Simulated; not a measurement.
`F[SiH2][SiH](F)S` + HBr → `F[SiH2][SiH](F)Br` + H₂S at 400 K and 1 bar (ligand exchange at the Si–S bond).

Calculated with an electronic-structure code (gas phase, PBE0-D4/def2-TZVP geometries, no zero-point term in ΔE). CCSD(T)/CBS adds triple-zeta CCSD(T) − MP2 to the extrapolated MP2 energy (def2 sets, frozen cores). This one scheme is used for every species. For Br outer-core shells are correlated without core-valence functions, which leaves a few kJ/mol of doubt a bond. Scalar relativity is left out up to krypton. Each species was taken in one conformer, which may not be the lowest.

```
            species  CCSD(T)/CBS energy (Eh)  H − E (kJ/mol)  S (J/(mol·K))
 `F[SiH2][SiH](F)S`              -1178.07420           146.6          410.3
                HBr              -2573.91920            27.6          207.2
`F[SiH2][SiH](F)Br`              -3353.03256           121.5          413.0
                H₂S               -398.97279            53.4          215.9
```

H − E and S are ideal-gas, rigid-rotor, harmonic terms from PBE0-D4/def2-TZVP, for one conformer and one mirror image of each species. 1 Eh = 2625.50 kJ/mol, R = 8.31446 J/(mol·K).

Task: By hand: ΔE, ΔH, ΔS and ΔG.

Result: ΔE = (-3353.03256) + (-398.97279) − (-1178.07420) − (-2573.91920) = -0.01195 Eh = -31.4 kJ/mol. Δ(H − E) = 121.5 + 53.4 − 146.6 − 27.6 = 0.7, so ΔH = -30.7 kJ/mol. ΔS = 413.0 + 215.9 − 410.3 − 207.2 = 11.4 J/(mol·K). ΔG = -30.7 − 400 × (11.4)/1000 = -35.3 kJ/mol.

Task: By hand: the equilibrium constant, and the temperature at which ΔG would vanish if ΔH and ΔS stayed fixed.

Result: log₁₀ K = −ΔG/(RT ln 10) = 4.6. ΔH and −TΔS have one sign here, so there is no such temperature.

The number of gas molecules stays the same, so ΔS is small and ΔH decides. A doubt of 5 kJ/mol in ΔE shifts log₁₀ K by 0.7 here. Other conformers and mirror images would add mixing entropy, several J/(mol·K) or more a flexible species. Modes under 60 cm⁻¹, often nearly free rotors, make the harmonic entropy too high. These are equilibria of isolated gas molecules and say nothing of rates. Largest T1 diagnostic: 0.012 (customary marks: 0.02 for closed shells, 0.045 for open ones).

ΔS is within the doubt of such terms, so its sign, and with it that verdict, could turn.

Wall-clock times of runs on species here (2 to 9 atoms): PBE0-D4/def2-TZVP relaxation (4 runs), 0.6 to 38 s each; PBE0-D4/def2-TZVP vibrational analysis (4 runs), 2.9 s to 2.1 min each. They ran on 2 to 4 threads of various AMD EPYC and Arm Neoverse processors (where recorded). Some hosts were shared, and the program was a development build.
